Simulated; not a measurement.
Be IV, 1 electrons, occupied as 1s0.75 2p0.25 (fractional occupations, a model configuration). Method: Dirac Kohn-Sham, XLYP, spin-unpolarised, spherical densities, finite nucleus; open shells are shared between the two j in proportion to 2j + 1; Fermi nuclear charge, rms radius 2.519 fm; computed with a radial shooting solver on a logarithmic mesh with Libxc functionals.

Unscreened Slater integrals over Kohn-Sham orbitals (cm^-1). Large and small components are both included. Empty in this configuration: 2s1/2.

F0(2p3/2,2p3/2): 142920
F2(2p3/2,2p3/2): 68494
F0(2p3/2,2p1/2): 142940
G2(2p3/2,2p1/2): 68491
F0(2p3/2,1s1/2): 193400
G1(2p3/2,1s1/2): 35165
F0(2p3/2,2s1/2): 130420
G1(2p3/2,2s1/2): 74035
F0(2p1/2,2p1/2): 142960
F0(2p1/2,1s1/2): 193460
G1(2p1/2,1s1/2): 35177
F0(2p1/2,2s1/2): 130430
G1(2p1/2,2s1/2): 74028
F0(1s1/2,1s1/2): 546500
F0(1s1/2,2s1/2): 171460
G0(1s1/2,2s1/2): 16769
F0(2s1/2,2s1/2): 122530

Cost: the calculation behind this took 0.07 s (wall time) on one thread (processor not recorded).
